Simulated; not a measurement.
A set of 12 reactions (substitution), with CCSD(T)/CBS values in kJ/mol:

```csv
reaction,ΔE
`BCC[SiH3]` + `BCS` → `BCSC[SiH3]` + `BC`,-13.0
`C[SiH2]O[SiH3]` + `[NH2][GaH][CH2]F` → `C[NH][GaH][CH2]F` + `[SiH3]O[SiH3]`,88.9
`CCCCC(=O)O` + CH₃OH → `CCCCOC` + `O=CO`,60.2
`N=C(O)F` + H₂S → `N=C(F)S` + H₂O,20.3
`O/C=C/B(O)Cl` + HI → `O/C=C\I` + `OBCl`,67.7
`BBC=C` + `CC(=O)O` → `C=COC(C)=O` + `BB`,86.5
`O=C[SiH](O)CO` + H–F → `O=C[SiH](O)CF` + H₂O,5.2
`FC[CH](Cl)[GeH3]` + H–F → `FCC(F)Cl` + GeH₄,62.7
`C[O][SnH2][S]C` + `[NH2][GeH]([F])[Cl]` → `C[NH][GeH]([F])[Cl]` + `C[O][SnH2][SH]`,27.4
`BCC(C)=O` + `BN` → `BNC(C)=O` + `BC`,-12.6
`N=C1CC1Cl` + H–F → `N=C1CC1F` + HCl,33.9
`C[CH](C)[Ga]([CH](C)C)[CH](C)C` + `[OH][Cd][OH]` → `CC(C)[O][Cd][OH]` + `C[CH](C)[GaH][CH](C)C`,47.4
```

Isolated molecules relaxed with PBE0-D4/def2-TZVP; ΔE leaves out vibrations. CBS: MP2 limit from def2 TZ/QZ plus the TZ coupled-cluster correction, frozen cores. This one scheme is used for every species. Double bonds are as drawn, so ΔE can hold a change between cis and trans. Functionals use def2-TZVPP. B3LYP here is the variant with VWN-RPA as its local correlation; programs differ in this. def2 core potentials past Kr. For Cd, Ga, Ge, I, Sn outer-core shells are correlated without core-valence functions, which leaves a few kJ/mol of doubt a bond. Scalar relativity is left out up to krypton. Each species was taken in one conformer, which may not be the lowest.

Task: Give the mean, mean absolute and largest difference (level minus CCSD(T)/CBS, kJ/mol) for: PBE-D4, r2SCAN-D4, PBE0-D4, B3LYP-D4, ωB97X-V, B2PLYP, HF/def2-TZVPP, MP2/def2-TZVPP, CCSD(T)/def2-TZVPP, HF/def2-QZVPP, MP2/def2-QZVPP, SCS-MP2/def2-QZVPP, HF/CBS(def2), CCSD/CBS(def2). (An estimate is asked.)

Result: Computed: 
| level | mean | mean absolute | largest |
| --- | --- | --- | --- |
| PBE-D4 | -4.1 | 5.0 | -19.1 |
| r2SCAN-D4 | -4.1 | 7.7 | -23.7 |
| PBE0-D4 | -2.0 | 5.0 | -15.6 |
| B3LYP-D4 | -5.3 | 7.5 | -20.5 |
| ωB97X-V | -4.7 | 8.4 | -23.0 |
| B2PLYP | -4.5 | 6.7 | -19.4 |
| HF/def2-TZVPP | -8.2 | 16.8 | -38.8 |
| MP2/def2-TZVPP | 2.6 | 3.0 | 7.6 |
| CCSD(T)/def2-TZVPP | -1.2 | 4.0 | 8.2 |
| HF/def2-QZVPP | -8.4 | 16.6 | -39.1 |
| MP2/def2-QZVPP | 3.2 | 4.4 | 10.6 |
| SCS-MP2/def2-QZVPP | -0.5 | 1.4 | -2.9 |
| HF/CBS(def2) | -8.4 | 16.5 | -39.1 |
| CCSD/CBS(def2) | -0.2 | 1.7 | 4.3 |

The largest T1 diagnostic in the set is 0.017, for `[OH][Cd][OH]` (customary mark 0.02).

CCSD(T)/CBS is a level of theory with its own doubt, and the functionals carry their triple-zeta basis error, so these figures describe this set and don't rank the functionals.

Wall-clock times of runs on species here (2 to 31 atoms): PBE-D4/def2-TZVPP single point (44 runs), 0.2 to 8.5 s each on 2 to 11 threads, plus one NVIDIA H100 GPU for 6 of the runs; r2SCAN-D4/def2-TZVPP single point (44 runs), 0.45 to 12 s each on 2 to 11 threads, plus one NVIDIA H100 GPU for 6 of the runs; MP2/def2-QZVPP single point (32 runs), 1.9 to 72 s each on 2 to 11 threads, plus one NVIDIA H100 GPU for 9 of the runs; PBE0-D4/def2-TZVP vibrational analysis (31 runs), 0.8 s to 6.1 min each on 2 to 4 threads, plus one NVIDIA H100 GPU for 2 of the runs. They ran on various AMD EPYC, Arm Neoverse and Intel Xeon processors (where recorded). Some hosts and some GPUs were shared with other jobs. The program was a development build.
